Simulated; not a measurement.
Reactions of CH₄FGaS (`[CH3][Ga]([F])[SH]`).

Isolated molecules relaxed with PBE0-D4/def2-TZVP; ΔE leaves out vibrations. CCSD(T)/CBS adds triple-zeta CCSD(T) − MP2 to the extrapolated MP2 energy (def2 sets, frozen cores). This one scheme is used for every species. DFT in def2-TZVPP. Elements past krypton have def2 core potentials. For Br, Ga, In, Sn outer-core shells are correlated without core-valence functions, which leaves a few kJ/mol of doubt a bond. Scalar relativity is left out up to krypton. One conformer a species, not always the lowest.

```csv
reaction,ωB97M-V (kcal/mol),PBE-D4 (kcal/mol),CCSD/CBS(def2) (kcal/mol)
`[CH3][Ga]([F])[SH]` + `[OH][In]([OH])[OH]` → `C[O][In]([OH])[OH]` + `[F][GaH][SH]`,24.6,24.1,26.0
`[CH3][Ga]([F])[SH]` + `BC` → `C[BH][Ga]([CH3])[F]` + H₂S,25.6,23.6,25.4
`[CH3][Ga]([F])[SH]` + CH₃SH → `C[S][Ga]([CH3])[F]` + H₂S,1.9,1.5,1.8
`[CH3][Ga]([F])[SH]` + H₂O → `[OH][Ga]([F])[SH]` + CH₄,-14.0,-13.2,-13.1
`[CH3][Ga]([F])[SH]` + `[F][Sn][Br]` → `[CH3][Ga]([SH])[Br]` + `[F][Sn][F]`,-2.2,-1.6,-2.0
`[CH3][Ga]([F])[SH]` + `N[SiH2][SiH2]F` → `C[SiH](F)[SiH2]N` + `[F][GaH][SH]`,-2.5,-2.3,-0.8
`[CH3][Ga]([F])[SH]` + H₂S → `[F][Ga]([SH])[SH]` + CH₄,-21.7,-22.3,-21.2
```

Give the CCSD(T)/CBS values in the same order. (Best estimate.)

Computed: 26.3, 25.4, 1.5, -13.0, -2.2, -0.8, -21.4 kcal/mol.

Largest T1 diagnostic: 0.017, for `[OH][In]([OH])[OH]`.

Wall-clock times of runs on species here (3 to 13 atoms): PBE-D4/def2-TZVPP single point (18 runs), 0.2 to 6.5 s each; PBE0-D4/def2-TZVP vibrational analysis (15 runs), 0.8 s to 4.6 min each. They ran on 2 to 4 threads of various AMD EPYC, Arm Neoverse and Intel Xeon processors (where recorded). Some hosts were shared with other jobs. The program was a development build.
